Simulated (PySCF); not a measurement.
**Bonding in `CC(=O)CP(C)CP`**

C5H12OP2.
SMILES with atom numbers: `[CH3:1][C:2](=[O:3])[CH2:4][P:5]([CH3:6])[CH2:7][PH2:8]` (hydrogens: H9, H10, H11 on C1; H12, H13 on C4; H14, H15, H16 on C6; H17, H18 on C7; H19, H20 on P8)

Geometry (PBE0-D3(BJ)/def2-SVP, Å), atoms numbered from 1 in this order:
```
atom  x, y, z in Å
C1    -2.873    0.668    1.224
C2    -1.387    0.459    1.097
O3    -0.617    0.785    1.969
C4    -0.888   -0.175   -0.181
P5     0.739   -1.057    0.071
C6     0.774   -1.989   -1.531
C7     1.949    0.277   -0.386
P8     1.868    1.840    0.641
H9    -3.378   -0.310    1.281
H10   -3.093    1.247    2.130
H11   -3.272    1.183    0.336
H12   -0.789    0.628   -0.937
H13   -1.629   -0.886   -0.581
H14    0.031   -2.801   -1.500
H15    0.573   -1.352   -2.408
H16    1.765   -2.452   -1.652
H17    1.785    0.583   -1.434
H18    2.948   -0.183   -0.327
H19    2.250    1.276    1.892
H20    3.196    2.275    0.324
```

Bond orders from the PBE0/pcSseg-1 density (PySCF). Isolated species at its PBE0-D3(BJ)/def2-SVP geometry (one conformer only).

Problem. Where do the orders between heavy atoms depart from those drawn in the SMILES?

Solution. The largest departure is 0.073, at C4–P5 (drawn single, 0.927).

Problem. Set the Mayer orders of the bonds beside their lengths.

Solution. 
| bond | drawn as | length (Å) | Mayer order |
| --- | --- | --- | --- |
| C1–C2 | single | 1.506 | 1.020 |
| C2–O3 | double | 1.209 | 1.994 |
| C2–C4 | single | 1.512 | 0.939 |
| C4–P5 | single | 1.867 | 0.927 |
| P5–C6 | single | 1.854 | 0.976 |
| P5–C7 | single | 1.859 | 0.944 |
| C7–P8 | single | 1.871 | 0.965 |
| C1–H9 | single | 1.102 | 0.939 |
| C1–H10 | single | 1.097 | 0.956 |
| C1–H11 | single | 1.101 | 0.947 |
| C4–H12 | single | 1.107 | 0.901 |
| C4–H13 | single | 1.102 | 0.938 |
| C6–H14 | single | 1.101 | 0.958 |
| C6–H15 | single | 1.102 | 0.942 |
| C6–H16 | single | 1.101 | 0.958 |
| C7–H17 | single | 1.105 | 0.920 |
| C7–H18 | single | 1.101 | 0.936 |
| P8–H19 | single | 1.425 | 0.947 |
| P8–H20 | single | 1.433 | 0.933 |

By pair of heavy elements: C–C: lowest C2–C4 (0.939, 1.512 Å), highest C1–C2 (1.020, 1.506 Å). C–P: lowest C4–P5 (0.927, 1.867 Å), highest P5–C6 (0.976, 1.854 Å); in 2 of the 6 pairs the longer bond (by over 0.003 Å) has the higher order (by 0.02 or more).

Problem. Sum the orders of all bonds at each heavy atom with more than one neighbour and set the sums beside the valence in the SMILES.

Solution. C1 3.862 (drawn 4), C2 3.953 (drawn 4), C4 3.705 (drawn 4), P5 2.847 (drawn 3), C6 3.834 (drawn 4), C7 3.765 (drawn 4), P8 2.845 (drawn 3). Orders between atoms that aren't bonded are not in these sums.

Mayer orders depend on the basis set.

Time and hardware: a run of the PBE0/pcSseg-1 NMR shielding calculation behind this (20 atoms in its input) took 59 s of wall time on one thread of Arm Neoverse V1, with a peak memory of 0.98 GiB. The host was shared, so the time is rough.
